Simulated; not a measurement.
Reaction (formal exchange of groups at a B–S bond): `C=CSBO` + `CS[SiH3]` → `OBCS[SiH3]` + `C=CS`

Gas-phase electronic energies from the program, PBE0-D4/def2-TZVP geometries. CBS: MP2 limit from def2 TZ/QZ plus the TZ coupled-cluster correction, frozen cores. This one scheme is used for every species. Functionals use def2-TZVPP. B3LYP here is the variant with VWN-RPA as its local correlation; programs differ in this. One conformer a species, not always the lowest.

`C=CSBO`:

```xyz
10

C    -1.228   -1.067   -0.299
C    -0.058   -1.168   -0.915
S     1.389   -0.179   -0.776
B     1.131    1.146    0.407
O    -0.018    1.351    1.095
H    -2.005   -1.789   -0.526
H    -1.447   -0.295    0.425
H     0.111   -1.964   -1.635
H     2.088    1.856    0.543
H     0.036    2.110    1.681
```

`CS[SiH3]`:

Cartesian coordinates in Å:
```
C -1.518 0.104 0.078
S -0.191 1.226 -0.451
Si 1.480 -0.038 -0.100
H -1.539 -0.796 -0.536
H -2.456 0.642 -0.054
H -1.410 -0.164 1.129
H 2.681 0.738 -0.490
H 1.389 -1.284 -0.910
H 1.565 -0.429 1.333
```

`OBCS[SiH3]`:

```xyz
12

O    -0.783    2.838    0.195
B    -0.018    1.851    0.710
C    -0.330    0.372    0.284
S     1.238   -0.428   -0.208
Si    0.468   -2.318   -0.792
H    -0.541    3.712    0.511
H     0.868    2.107    1.481
H    -1.052    0.333   -0.535
H    -0.744   -0.170    1.142
H    -0.223   -2.982    0.347
H    -0.510   -2.178   -1.904
H     1.626   -3.136   -1.232
```

`C=CS`:

Z-matrix (Å, degrees):
```
C
C 1 1.327
H 1 1.082 2 120.2
H 1 1.084 2 122.3 3 -180.0
S 2 1.751 1 123.6 3 179.8
H 2 1.084 1 120.9 3 -0.0
H 5 1.340 2 96.7 1 179.1
```

```csv
level,ΔE (kJ/mol),difference from CCSD(T)/CBS
PBE-D4,67.5,4.6
r2SCAN-D4,66.9,4.0
PBE0-D4,65.8,2.9
B3LYP-D4,65.5,2.6
ωB97X-V,62.3,-0.6
ωB97M-V,60.9,-2.0
B2PLYP,64.3,1.4
PBE,66.1,3.2
r2SCAN,66.7,3.8
PBE0,64.6,1.7
B3LYP,63.1,0.2
HF/def2-TZVPP,58.5,-4.4
MP2/def2-TZVPP,65.4,2.5
SCS-MP2/def2-TZVPP,62.6,-0.3
CCSD/def2-TZVPP,60.0,-2.9
CCSD(T)/def2-TZVPP,62.3,-0.6
HF/def2-QZVPP,58.0,-4.9
MP2/def2-QZVPP,65.6,2.7
SCS-MP2/def2-QZVPP,62.9,0.0
HF/CBS(def2),57.9,-5.0
MP2/CBS(def2),66.0,3.1
CCSD/CBS(def2),60.7,-2.2
CCSD(T)/CBS,62.9,0
```

Largest T1 diagnostic among the species: 0.014.

In def2-TZVPP, CCSD(T) changes the Hartree–Fock value by +3.8 kJ/mol (the triples alone add +2.3 kJ/mol) and MP2 changes it by +6.9 kJ/mol.

CCSD(T)/CBS has its own doubt, a few kJ/mol and more with outer-core shells, so smaller differences from it don't rank the levels.

Wall-clock times of runs on species here (7 to 12 atoms): PBE-D4/def2-TZVPP single point (4 runs), 0.7 to 3.9 s each; B3LYP-D4/def2-TZVPP single point (4 runs), 0.9 to 8.5 s each; B97M-V/def2-TZVPP single point (3 runs), 1.8 to 12 s each; PBE0-D4/def2-TZVP relaxation (4 runs), 4.5 to 35 s each; PBE0-D4/def2-TZVP vibrational analysis (3 runs), 20 s to 5.4 min each; CCSD(T)/def2-QZVPP single point, 5.6 min. They ran on 4 threads of various Arm Neoverse and Intel Xeon processors. The hosts were shared, and the program was a development build.
